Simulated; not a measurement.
Reaction (ligand exchange at the Si–O bond): `BO[SiH2][GeH3]` + CH₃SH → `CS[SiH2][GeH3]` + `BO`

Computed with an electronic-structure code on PBE0-D4/def2-TZVP structures; ΔE is electronic, products minus reactants. CBS: MP2 limit from def2 TZ/QZ plus the TZ coupled-cluster correction, frozen cores. This one scheme is used for every species. DFT in def2-TZVPP. B3LYP here is the variant with VWN-RPA as its local correlation; programs differ in this. For Ge outer-core shells are correlated without core-valence functions, which leaves a few kJ/mol of doubt a bond. Scalar relativity is left out up to krypton. One conformer a species, not always the lowest.

```
             level  ΔE (kJ/mol)  difference from CCSD(T)/CBS
           PBE0-D4          7.8                        -10.5
          B3LYP-D4         20.0                          1.7
           ωB97X-V         20.4                          2.1
           ωB97M-V         19.4                          1.1
               PBE          6.7                        -11.6
              PBE0         10.8                         -7.5
             B3LYP         25.2                          6.9
     HF/def2-TZVPP         40.9                         22.6
    MP2/def2-TZVPP         16.7                         -1.6
SCS-MP2/def2-TZVPP         23.8                          5.5
   CCSD/def2-TZVPP         25.1                          6.8
CCSD(T)/def2-TZVPP         20.9                          2.6
     HF/def2-QZVPP         42.8                         24.5
    MP2/def2-QZVPP         15.8                         -2.5
     MP2/CBS(def2)         14.0                         -4.3
    CCSD/CBS(def2)         22.4                          4.1
       CCSD(T)/CBS         18.3                            0
```

Largest T1 diagnostic among the species: 0.014.

The D4 term adds −5.2 kJ/mol with B3LYP and −3.0 kJ/mol with PBE0; it sums over pairs of atoms, weighted by their polarisabilities, and B3LYP, whose exchange is more repulsive, gets the larger term. In def2-TZVPP, CCSD(T) changes the Hartree–Fock value by −19.9 kJ/mol (the triples alone add −4.1 kJ/mol) and MP2 changes it by −24.2 kJ/mol. From PBE to PBE0 (25 % exact exchange), in def2-TZVPP and without D4, ΔE moves by +4.1 kJ/mol.

CCSD(T)/CBS has its own doubt, a few kJ/mol and more with outer-core shells, so smaller differences from it don't rank the levels.

Wall times of runs on species here (5 to 12 atoms): PBE0-D4/def2-TZVPP single point (4 runs), 0.35 to 3.5 s each on 2 to 4 threads; B97M-V/def2-TZVPP single point (3 runs), 0.9 to 4.8 s each on 2 to 4 threads; wB97M-V/def2-TZVPP single point (4 runs), 1.1 to 14 s each on 2 to 4 threads; PBE0-D4/def2-TZVP relaxation (4 runs), 2.7 to 39 s each on 2 to 4 threads; MP2/def2-QZVPP single point (2 runs), 17 to 26 s each on 4 threads; CCSD(T)/def2-TZVPP single point (4 runs), 1.4 s to 3.2 min each on 2 to 4 threads. They ran on Arm Neoverse V1 or Intel Xeon 6975P-C (where recorded). Some hosts were shared, and the program was a development build.
